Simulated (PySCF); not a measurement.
## Correlation energy of I³⁺ (iodine, charge +3)

[Kr] 4d10 5s2 5p2, high-spin 3P determinant. Calculation: PySCF 2.14, in aug-cc-pwCVTZ-DK3 with one added diffuse shell each of s, p, d, f type (11s10p8d5f1g, 125 functions); the spin-free X2C one-electron Hamiltonian (Gaussian nucleus). Frozen: [Kr] 4d10; 4 electrons correlated.

```
  level  correlation energy (mhartree)
   CCSD                         -64.75
    (T)                          -1.27
CCSD(T)                         -66.02
```

Diagnostics: T1 = 0.0057, D1 = 0.0148, largest double amplitude 0.088.

Cost of the coupled-cluster step: 28 s of wall time on 2 threads of Intel(R) Xeon(R) Platinum 8488C (shared host), for 4 correlated electrons.
